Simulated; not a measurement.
The americium ion Am36+, 59 electrons, occupied as [Kr] 4d10 4f13. Method: scalar-relativistic Kohn-Sham, LB94 model potential, spin-polarised, spherical densities, finite nucleus; open shells are filled with parallel spins first (spin-orbit coupling, left out, can overturn this in heavy ions); Fermi nuclear charge, rms radius 5.9048 fm; computed with a radial shooting solver on a logarithmic mesh with Libxc functionals.

Normalised radial functions P(r) = r R(r), r in bohr:

r           4d up
0.002183   0.0006
0.002481   0.0008
0.00282    0.0011
0.003205   0.0015
0.003642   0.0021
0.00414    0.0030
0.004705   0.0041
0.005348   0.0058
0.006078   0.0081
0.006908   0.0112
0.007851   0.0156
0.008923   0.0215
0.01014    0.0297
0.01153    0.0408
0.0131     0.0557
0.01489    0.0758
0.01692    0.1023
0.01923    0.1371
0.02186    0.1821
0.02484    0.2393
0.02824    0.3109
0.03235    0.4044
0.03677    0.5094
0.04179    0.6299
0.0475     0.7621
0.05398    0.8988
0.06135    1.0284
0.06973    1.1344
0.07925    1.1963
0.09007    1.1906
0.1024     1.0942
0.1164     0.8894
0.1322     0.5694
0.1503     0.1442
0.1708    -0.3548
0.1942    -0.8759
0.2207    -1.3541
0.2508    -1.7238
0.285     -1.9332
0.324     -1.9584
0.3682    -1.8089
0.4185    -1.5263
0.4794    -1.1496
0.5449    -0.7930
0.6193    -0.4890
0.7039    -0.2659
0.8       -0.1256
0.9093    -0.0506
1.033     -0.0170
1.175     -0.0047
1.335     -0.0010
1.517     -0.0002
1.724     0.0000

4d up: eigenvalue -1960.2 eV, 1 radial node at r = 0.156 bohr, <r> = 0.331 bohr, 90 % of the charge inside 0.486 bohr.

The run behind this took 0.3 s of wall time on one thread (processor not recorded).
